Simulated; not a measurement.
Reactions of CH4ClNOSi, SMILES `N[Si]1(Cl)CO1`.

Computed with an electronic-structure code on PBE0-D4/def2-TZVP structures; ΔE is electronic, products minus reactants. CCSD(T)/CBS adds triple-zeta CCSD(T) − MP2 to the extrapolated MP2 energy (def2 sets, frozen cores). Functionals use def2-TZVPP. def2 core potentials past Kr. For Br, Ga, I outer-core shells are correlated without core-valence functions, which leaves a few kJ/mol of doubt a bond. Scalar relativity is left out up to krypton. Each species was taken in one conformer, which may not be the lowest.

| reaction | ωB97M-V (kJ/mol) | CCSD/CBS(def2) (kJ/mol) | B2PLYP (kJ/mol) | ωB97X-V (kJ/mol) |
| --- | --- | --- | --- | --- |
| `N[Si]1(Cl)CO1` + `[F][Ga]([Cl])[Br]` → `F[Si]1(Cl)CO1` + `[NH2][Ga]([Cl])[Br]` | -30 | -38 | -31 | -28 |
| `N[Si]1(Cl)CO1` + `[CH3][Ga]([F])[SH]` → `C[Si]1(Cl)CO1` + `[NH2][Ga]([F])[SH]` | 24 | 23 | 23 | 21 |
| `N[Si]1(Cl)CO1` + `IC1CO1` → `N[Si]1(I)CO1` + `ClC1CO1` | 22 | 23 | 25 | 21 |
| `N[Si]1(Cl)CO1` + `COC([SiH3])=S` → `CO[Si]1(Cl)CO1` + `NC([SiH3])=S` | -75 | -77 | -78 | -76 |

Task: Give the CCSD(T)/CBS values in the same order. (Best estimate.)

Result: The calculation gave: -37, 23, 23, -74 kJ/mol.

Largest T1 diagnostic: 0.018, for `NC([SiH3])=S`.

Wall-clock times of runs on species here (4 to 11 atoms): PBE0-D4/def2-TZVPP single point (13 runs), 1.5 to 4.8 s each; PBE0-D4/def2-TZVP vibrational analysis (9 runs), 45 s to 2.6 min each. They ran on 2 to 4 threads of various AMD EPYC, Arm Neoverse and Intel Xeon processors (where recorded). Some hosts were shared, and the program was a development build.
